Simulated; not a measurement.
# A barrier at the coupled-cluster level

Start structure (CH$_{5}$InO, closed shell), relaxed at PBE0-D4/def2-TZVP:

In1  (0.543, 1.785, -1.603)
O2  (-0.277, 0.007, -2.128)
H3  (-0.233, -0.643, 0.347)
C4  (0.047, -0.308, 1.347)
H5  (-0.502, -0.251, -3.024)
H6  (1.120, -0.113, 1.387)
H7  (-0.498, 0.603, 1.599)
H8  (-0.200, -1.080, 2.075)
(Å)

The step: InHO ([OH][In]) + CH₄ → CH₃In ([CH3][In]) + H₂O; bonds formed: In1–C4, O2–H3; bonds broken: In1–O2, H3–C4. Program: an electronic-structure code. Basis: def2-TZVPP and def2-QZVPP. Cores are frozen in the correlated methods. Filled d shells of the heavier atoms are correlated. Core potentials replace the inner electrons of the atoms past krypton. The def2 sets are not built for correlating such inner shells, so the correlated values are less sure here. Extrapolation: Hartree–Fock as exp(−7.88 √X), correlation as X^−2.97. Energies below are by CCSD(T) at an estimated basis limit (MP2 extrapolated from triple and quadruple zeta, plus CCSD(T) − MP2 in triple zeta).

**Question.** What are the electronic barrier and the energy of the step, from the start structure to the end structure? (An estimate is asked for; the value comes from the calculation.)

**Answer.** Computed: Barrier 156.3 kJ/mol; step energy 103.5 kJ/mol (uphill); reverse barrier, their difference, 52.8 kJ/mol. Barrier and step energy count from the start structure, the reverse barrier from the end structure.

The saddle point: One imaginary mode of 1186i cm⁻¹.
```csv
pair,start (Å),saddle (Å),end (Å)
In1–C4,3.65,2.52,2.26
O2–H3,2.56,1.18,0.96
In1–O2,2.03,2.30,2.64
H3–C4,1.09,1.47,2.68
```

Zero-point energy (harmonic, PBE0-D4): ZPE is 149.9 kJ/mol at the start and 140.7 kJ/mol at the saddle, so the barrier goes from 156.3 to 147.1 kJ/mol.

The T1 diagnostic stays at or below 0.017.

Labels in which every atom is bracketed show which atoms are joined, not bond orders.

For scale, one of the runs: CCSD(T)/def2-TZVPP, 182 basis functions, launched by `dft run in.yaml --threads 2 --pin off --events-out ev --progress --plain --max-ram 4352MiB`. The run took 58 s on 2 CPU threads of an Arm Neoverse V2 (shared host), with 2 GiB of host memory at its peak.
